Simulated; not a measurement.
The cluster B₃C₂⁻. The state is a triplet with charge -1. Geometry PBE0-D4/def2-SVP, that of the neutral doublet; atoms count from 1.

```xyz
5

B     1.0854   -0.5619    1.0739
B    -0.4919   -0.1400   -0.9727
B    -0.0526    0.4961    0.5223
C     0.5297   -0.8640   -0.1995
C    -1.0707    1.0699   -0.4241
```

At PBE0-D4/def2-TZVPD a singlet of charge -1 lies 0.18 eV below the triplet at the same geometry. The structure comes from a short search, and lower isomers may exist.

Estimate the Mulliken populations from the PBE0/def2-TZVPD orbitals of the program.


```csv
atom,charge (e),spin (α − β)
B1,-0.40,0.87
B2,-0.19,0.24
B3,-0.10,0.17
C4,0.10,0.27
C5,-0.41,0.45
```
Mulliken values depend strongly on the basis. With diffuse functions, as here, like atoms can get unlike values, and bond orders can come out too low or too high.

Where does the spin sit?

Summed by element: B 1.28, C 0.72, of 2 unpaired in all. Largest on single atoms: B1 0.87, C5 0.45, C4 0.27.

And the Mayer bond orders between heavy atoms (over 0.3)?

B1–B3 0.72 (1.65 Å); B1–C4 1.21 (1.42 Å); B2–B3 0.86 (1.68 Å); B2–C4 1.24 (1.47 Å); B2–C5 0.77 (1.45 Å); B3–C4 0.83 (1.65 Å); B3–C5 0.50 (1.50 Å).
